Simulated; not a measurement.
Reaction (ligand exchange at the Si–O bond): `O[SiH2]OCF` + `N[Si](O)(Cl)Cl` → `O[SiH2]N[Si](O)(Cl)Cl` + `OCF`

Program: an electronic-structure code. Geometries: PBE0-D4/def2-TZVP. ΔE: electronic, gas phase. CBS: MP2 limit from def2 TZ/QZ plus the TZ coupled-cluster correction, frozen cores. This one scheme is used for every species. Functionals use def2-TZVPP. B3LYP here is the variant with VWN-RPA as its local correlation; programs differ in this. Each species was taken in one conformer, which may not be the lowest.

| level | ΔE (kcal/mol) | difference from CCSD(T)/CBS |
| --- | --- | --- |
| PBE-D4 | 4.8 | -1.4 |
| r2SCAN-D4 | 6.2 | 0.0 |
| PBE0-D4 | 5.0 | -1.2 |
| B3LYP-D4 | 6.0 | -0.2 |
| ωB97X-V | 6.5 | 0.3 |
| ωB97M-V | 6.2 | 0.0 |
| B2PLYP | 7.3 | 1.1 |
| PBE | 6.0 | -0.2 |
| r2SCAN | 6.6 | 0.4 |
| PBE0 | 6.2 | 0.0 |
| B3LYP | 8.0 | 1.8 |
| HF/def2-TZVPP | 9.7 | 3.5 |
| MP2/def2-TZVPP | 6.1 | -0.1 |
| SCS-MP2/def2-TZVPP | 6.9 | 0.7 |
| CCSD/def2-TZVPP | 6.6 | 0.4 |
| CCSD(T)/def2-TZVPP | 6.0 | -0.2 |
| HF/def2-QZVPP | 9.9 | 3.7 |
| MP2/def2-QZVPP | 6.2 | 0.0 |
| SCS-MP2/def2-QZVPP | 7.0 | 0.8 |
| HF/CBS(def2) | 9.9 | 3.7 |
| MP2/CBS(def2) | 6.2 | 0.0 |
| CCSD/CBS(def2) | 6.8 | 0.6 |
| CCSD(T)/CBS | 6.2 | 0 |

Largest T1 diagnostic among the species: 0.012.

In def2-TZVPP, CCSD(T) changes the Hartree–Fock value by −3.7 kcal/mol (the triples alone add −0.6 kcal/mol) and MP2 changes it by −3.6 kcal/mol. The D4 term adds −1.9 kcal/mol with B3LYP and −1.1 kcal/mol with PBE0; it sums over pairs of atoms, weighted by their polarisabilities, and B3LYP, whose exchange is more repulsive, gets the larger term.

CCSD(T)/CBS has its own doubt, a few kJ/mol and more with outer-core shells, so smaller differences from it don't rank the levels.

Wall-clock times of runs on species here (6 to 12 atoms): B97M-V/def2-TZVPP single point, 2.7 s on 2 threads; PBE0-D4/def2-TZVP relaxation (4 runs), 6.5 s to 2.8 min each on 2 to 4 threads, plus one NVIDIA H100 GPU for 2 of the runs. They ran on AMD EPYC 7R13 or Arm Neoverse N1 (where recorded). Some hosts and some GPUs were shared, and the program was a development build.
